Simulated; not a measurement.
Spin states of [Al(Me)Cl]+ ([CH3][Al+][Cl]). Each multiplicity (1, 3) was relaxed separately from this start (or a copy with other small noise):

```xyz
6

Al     0.1179    -0.8991     0.7587
C     -0.0805     0.6310    -0.4807
H     -0.9178     1.2276    -0.2040
H     -0.2771     0.2158    -1.5196
H      0.7828     1.2192    -0.5451
Cl     0.3747    -2.3944     1.9907
```

Charge 1. Energies are electronic, without zero-point terms. Only these multiplicities were tried. The multiplicity alone is fixed; the spatial state is the one that the search reached.

Problem. Which multiplicity is lowest with PBE/def2-TZVP (unrestricted), and by how much?

Solution. Singlet < triplet. The singlet lies lowest; the triplet follows 67.6 kcal/mol above it.

```csv
state,ΔE (kcal/mol),<S²>,point group,bonding,Hessian
singlet,0.0,0.00,C3v,"same bonds, linear",minimum
triplet,67.6,2.00,Cs,"same bonds, bent, 91°",minimum
```

- singlet: distances Al1–C2 1.916 Å, Al1–Cl6 2.027 Å; angles at Al1 180°.
- triplet: distances Al1–C2 2.203 Å, Al1–Cl6 2.096 Å; angles at Al1 91°.
